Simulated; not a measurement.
Reactions of CH$_{6}$Al$_{2}$, SMILES `[AlH2][CH2][AlH2]`.

Calculated with an electronic-structure code (gas phase, PBE0-D4/def2-TZVP geometries, no zero-point term in ΔE). CCSD(T)/CBS is the MP2 limit (def2-TZVPP, def2-QZVPP) plus CCSD(T) − MP2 in def2-TZVPP, frozen cores. This one scheme is used for every species. Each species was taken in one conformer, which may not be the lowest. Close contacts that the SMILES don't draw, and that count in the energies: H···Al 2.00 Å in `C[SiH]([AlH2])N[SiH3]`.

```tsv
reaction	MP2/CBS(def2) (eV)	CCSD(T)/CBS(def2) (eV)
`[AlH2][CH2][AlH2]` + H₂ → `[CH3][AlH2]` + `[AlH3]`	0.19	0.12
`[AlH2][CH2][AlH2]` + H–F → `F[CH2][AlH2]` + `[AlH3]`	1.76	1.61
`[AlH2][CH2][AlH2]` + `C[SiH2]N[SiH3]` → `C[SiH]([AlH2])N[SiH3]` + `[CH3][AlH2]`	0.30	0.22
`[AlH2][CH2][AlH2]` + `[SiH3]S` → `[AlH2][S][SiH3]` + `[CH3][AlH2]`	-1.09	-1.05
`[AlH2][CH2][AlH2]` + `CC(C)(C)O` → `CC(C)(C)[O][AlH2]` + `[CH3][AlH2]`	-1.17	-1.15
`[AlH2][CH2][AlH2]` + `CC1=C[SiH2]1` → `CC1=C[SiH]1[AlH2]` + `[CH3][AlH2]`	0.23	0.18
`[AlH2][CH2][AlH2]` + `BS` → `B[S][AlH2]` + `[CH3][AlH2]`	-0.85	-0.81
```

Largest T1 diagnostic: 0.015, for `BS`.

Wall times of runs on species here: PBE0-D4/def2-TZVP vibrational analysis (13 runs), 0.15 s to 2.2 min each. They ran on 2 to 4 threads of various AMD EPYC, Arm Neoverse and Intel Xeon processors (where recorded). Some shared hosts; development build.
